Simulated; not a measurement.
All-electron atom: the zinc ion Zn2+ in [Ar] 3d10.

All-electron calculation, scalar-relativistic Kohn-Sham, r2SCAN, spin-unpolarised, spherical densities, finite nucleus; meta-GGA in the generalised Kohn-Sham scheme; Fermi nuclear charge, rms radius 3.9283 fm. Program: a radial shooting solver on a logarithmic mesh with Libxc functionals.

Energy parts (eV):
total: -48851.820
kinetic: 49631.573
electron-nucleus: -117150.901
Hartree: 20609.976
exchange-correlation: -1942.468

Orbitals (lengths in bohr, moments of r in powers of bohr; r(max) is where P^2 peaks):
1s: occ. 2; eigenvalue (eV) -9575.178; r(max) 0.03291; <1/r> 30.22
2s: occ. 2; eigenvalue (eV) -1189.640; r(max) 0.1891; <1/r> 6.603
2p: occ. 6; eigenvalue (eV) -1032.063; r(max) 0.1522; <1/r> 6.463
3s: occ. 2; eigenvalue (eV) -154.2676; r(max) 0.5880; <1/r> 2.086
3p: occ. 6; eigenvalue (eV) -106.8424; r(max) 0.5931; <1/r> 1.928
3d: occ. 10; eigenvalue (eV) -31.0395; r(max) 0.5701; <1/r> 1.533
4s: occ. 0; eigenvalue (eV) -22.1597; r(max) 1.900; <1/r> 0.5856
4p: occ. 0; eigenvalue (eV) -14.7086; r(max) 2.307; <1/r> 0.4678

The highest occupied level is 3d at -31.039 eV. For comparison, the ionisation energy in NIST's Atomic Spectra Database is 39.723 eV (measured). In exact Kohn-Sham theory the highest level is minus the ionisation energy, but local and semilocal functionals leave it too shallow, through self-interaction and a potential that decays too fast; potentials with the right tail come closer.

Run time: the run behind this took 0.12 s on one thread (processor not recorded).
